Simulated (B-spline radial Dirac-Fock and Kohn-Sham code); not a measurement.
## Two-hole binding energies of Lr⁶⁺

System: lawrencium as Lr⁶⁺ in the configuration [Rn] 5f11.

Input file task.json (cfg lists n, l and occupation; rrms is the nuclear radius in fm):

```json
{"items": [{
  "Z": 103,
  "q": 6,
  "cfg": [[1, 0, 2], [2, 0, 2], [2, 1, 6], [3, 0, 2], [3, 1, 6], [3, 2, 10], [4, 0, 2], [4, 1, 6], [4, 2, 10], [4, 3, 14], [5, 0, 2], [5, 1, 6], [5, 2, 10], [5, 3, 11], [6, 0, 2], [6, 1, 6]],
  "A": 266,
  "rrms": 5.9465,
  "do": ["binding", "quiet", "double"]
}]}
```

Run with: `python xray_run.py task.json out`

The computed values come from a radial finite-basis atomic code: relaxed Dirac-Fock hole states (ΔSCF) with Breit and QED corrections and a finite nucleus. U is the two-hole binding energy less the two single-hole energies, the effective repulsion of the holes after relaxation. Each two-hole energy is an average over J within one jj subconfiguration.

```
          holes  E(a) (eV)  E(b) (eV)  E(ab) (eV)  U (eV)
   1s⁻¹ 3d5/2⁻¹   153053.4     4978.1    158190.3   158.8
        2p1/2⁻²    29200.1    29200.1     58949.3   549.1
2p1/2⁻¹ 3p3/2⁻¹    29200.1     5969.1     35325.7   156.5
   2s⁻¹ 3d5/2⁻¹    30189.7     4978.1     35324.0   156.2
2p1/2⁻¹ 3d3/2⁻¹    29200.1     5277.0     34644.8   167.7
2p3/2⁻¹ 3p1/2⁻¹    22455.6     7580.3     30211.0   175.2
2p3/2⁻¹ 3d5/2⁻¹    22455.6     4978.1     27586.8   153.1
        3p1/2⁻²     7580.3     7580.3     15294.4   133.9
3p1/2⁻¹ 3p3/2⁻¹     7580.3     5969.1     13658.8   109.4
        3d3/2⁻²     5277.0     5277.0     10679.0   125.1
        4d3/2⁻²     1293.2     1293.2      2633.4    47.1
5p1/2⁻¹ 5p3/2⁻¹      525.6      408.3           ?       ?
5d3/2⁻¹ 5d5/2⁻¹      273.1      255.4       553.7    25.1
        5d5/2⁻²      255.4      255.4       535.5    24.6
```

Q: Give the missing two-hole energy and U.

A: E(ab) = 960.7 eV and U = 26.8 eV.

Run: 80 s of CPU time on 1 thread of Intel(R) Xeon(R) Platinum 8259CL CPU @ 2.50GHz (shared host), peak memory 0.63 GiB.
